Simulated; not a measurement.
A set of 12 reactions (ligand exchange), with CCSD(T)/CBS values in kJ/mol:

| reaction | ΔE |
| --- | --- |
| `[SiH3]B1C[SiH]1[SiH3]` + `F[SiH](F)S` → `F[SiH](F)S[SiH3]` + `[SiH3]B1C[SiH2]1` | -49.7 |
| `[NH2][Zn][CH2]F` + `O[SiH3]` → `[NH2][Zn][O][SiH3]` + `CF` | -99.9 |
| `[Cl][Ge][Br]` + HBr → `[Br][Ge][Br]` + HCl | -9.4 |
| `CC[SiH2][SiH2]F` + H₂S → `F[SiH2][SiH2]S` + `CC` | -65.0 |
| `N[SiH2]N[SiH](N)Cl` + `C=N` → `C=N[SiH](N)Cl` + `N[SiH2]N` | 33.4 |
| `F/C=N/[SiH2]F` + `N[SiH2]S` → `N[SiH2]S[SiH2]F` + `N=CF` | -11.0 |
| `CSB(O)F` + `[NH2][AlH2]` → `OB(F)[NH][AlH2]` + CH₃SH | -36.1 |
| `C[SiH](C)Br` + `BO` → `BO[SiH](C)Br` + CH₄ | -96.0 |
| `[CH3][Y]([Cl])[Cl]` + HCl → `[Cl][Y]([Cl])[Cl]` + CH₄ | -253.4 |
| `CB(F)C=O` + `[NH2][AlH2]` → `CB(F)[NH][AlH2]` + `C=O` | -135.0 |
| `N=[C](O)[GeH3]` + `CO[SiH2]N` → `CO[SiH2][NH][GeH3]` + `N=CO` | -26.5 |
| `N[Si](N)(F)Cl` + HCl → `N[Si](N)(Cl)Cl` + H–F | 48.8 |

Isolated molecules relaxed with PBE0-D4/def2-TZVP; ΔE leaves out vibrations. CBS: MP2 limit from def2 TZ/QZ plus the TZ coupled-cluster correction, frozen cores. This one scheme is used for every species. Functionals use def2-TZVPP. B3LYP here is the variant with VWN-RPA as its local correlation; programs differ in this. def2 core potentials past Kr. For Br, Ge, Y outer-core shells are correlated without core-valence functions, which leaves a few kJ/mol of doubt a bond. Scalar relativity is left out up to krypton. One conformer a species, not always the lowest. Close contacts that the SMILES don't draw, and that count in the energies: Al···F 2.01 Å in `CB(F)[NH][AlH2]`.

Q: Give the mean, mean absolute and largest difference (level minus CCSD(T)/CBS, kJ/mol) for: PBE-D4, r2SCAN-D4, ωB97M-V, B2PLYP, PBE, r2SCAN, B3LYP, HF/def2-TZVPP, CCSD/def2-TZVPP, HF/def2-QZVPP, MP2/def2-QZVPP, SCS-MP2/def2-QZVPP, MP2/CBS(def2), CCSD/CBS(def2). (An estimate is asked.)

A: The calculation gave: 
```json
{"level": "PBE-D4", "mean": "4.7", "mean absolute": "7.5", "largest": "19.5"}
{"level": "r2SCAN-D4", "mean": "0.9", "mean absolute": "2.8", "largest": "7.4"}
{"level": "ωB97M-V", "mean": "1.4", "mean absolute": "2.4", "largest": "10.2"}
{"level": "B2PLYP", "mean": "0.6", "mean absolute": "3.5", "largest": "8.0"}
{"level": "PBE", "mean": "5.5", "mean absolute": "7.9", "largest": "20.6"}
{"level": "r2SCAN", "mean": "1.0", "mean absolute": "3.3", "largest": "7.8"}
{"level": "B3LYP", "mean": "2.4", "mean absolute": "6.0", "largest": "11.6"}
{"level": "HF/def2-TZVPP", "mean": "-5.1", "mean absolute": "12.9", "largest": "-20.5"}
{"level": "CCSD/def2-TZVPP", "mean": "1.0", "mean absolute": "3.4", "largest": "8.3"}
{"level": "HF/def2-QZVPP", "mean": "-5.6", "mean absolute": "13.6", "largest": "-22.6"}
{"level": "MP2/def2-QZVPP", "mean": "-2.3", "mean absolute": "2.8", "largest": "-7.1"}
{"level": "SCS-MP2/def2-QZVPP", "mean": "-2.1", "mean absolute": "3.3", "largest": "-7.1"}
{"level": "MP2/CBS(def2)", "mean": "-2.7", "mean absolute": "3.3", "largest": "-8.4"}
{"level": "CCSD/CBS(def2)", "mean": "-0.4", "mean absolute": "1.7", "largest": "-3.5"}
```

The largest T1 diagnostic in the set is 0.015, for `C=O` (customary mark 0.02).

CCSD(T)/CBS is a level of theory with its own doubt, and the functionals carry their triple-zeta basis error, so these figures describe this set and don't rank the functionals.

Wall times of runs on species here (2 to 14 atoms): PBE-D4/def2-TZVPP single point (44 runs), 0.2 to 16 s each on 2 to 4 threads, plus one NVIDIA H100 GPU for 2 of the runs; r2SCAN-D4/def2-TZVPP single point (44 runs), 0.45 to 17 s each on 2 to 4 threads, plus one NVIDIA H100 GPU for 2 of the runs; wB97M-V/def2-TZVPP single point (44 runs), 0.55 to 23 s each on 2 to 4 threads, plus one NVIDIA H100 GPU for 2 of the runs; CCSD(T)/def2-TZVPP single point (42 runs), 0.25 s to 15 min each on 2 to 4 threads, plus one NVIDIA H100 GPU for 4 of the runs; PBE0-D4/def2-TZVP relaxation (44 runs), 0.6 s to 2.6 min each on 2 to 4 threads, plus one NVIDIA H100 GPU for 3 of the runs; PBE0-D4/def2-TZVP vibrational analysis (34 runs), 1.2 s to 4.5 min each on 2 to 4 threads. They ran on various AMD EPYC, Arm Neoverse and Intel Xeon processors (where recorded). Some hosts and some GPUs were shared with other jobs. The program was a development build.
